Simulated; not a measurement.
Values are calculated unless marked as measured or tabulated.
Sc II, configuration [Ar] 3d0.75 4s1 4f0.25 (fractional occupations, a model configuration).

Code: a radial shooting solver on a logarithmic mesh with Libxc functionals. Model: Dirac Kohn-Sham, Wu-Cohen GGA, spin-unpolarised, spherical densities, finite nucleus; open shells are shared between the two j in proportion to 2j + 1; Fermi nuclear charge, rms radius 3.5459 fm.

Energy parts (hartree):
| part | energy |
|---|---|
| total | -763.37328 |
| kinetic | 770.10007 |
| electron-nucleus | -1808.05957 |
| Hartree | 312.87983 |
| exchange-correlation | -38.29361 |

Orbitals (lengths in bohr, moments of r in powers of bohr):
| orbital | occ. | eigenvalue (hartree) | <r> |
|---|---|---|---|
| 1s1/2 | 2 | -161.8677 | 0.07308 |
| 2s1/2 | 2 | -17.77876 | 0.3437 |
| 2p1/2 | 2 | -14.74323 | 0.3060 |
| 2p3/2 | 4 | -14.57263 | 0.3086 |
| 3s1/2 | 2 | -2.37230 | 1.072 |
| 3p1/2 | 2 | -1.59870 | 1.155 |
| 3p3/2 | 4 | -1.57963 | 1.163 |
| 3d3/2 | 0.3 | -0.45008 | 1.605 |
| 3d5/2 | 0.45 | -0.44877 | 1.609 |
| 4s1/2 | 1 | -0.40232 | 3.248 |
| 4f5/2 | 0.107143 | -0.06362 | 11.53 |
| 4f7/2 | 0.142857 | -0.06362 | 11.53 |

The highest occupied level is 4f7/2 at -1.731 eV. The density falls to 0.001 e/bohr^3 at r = 4.18 bohr. Summed over all electrons, <r^2> = 64.38 bohr^2, which gives a Langevin (diamagnetic) susceptibility term of -51 x 10^-6 cm^3/mol. The electron density at the nucleus is 7251 e/bohr^3.

Empty levels of this run are not shown, since the potential may be unsettled where no density lies.

The calculation behind this took 0.3 s of wall time on one thread (processor not recorded).
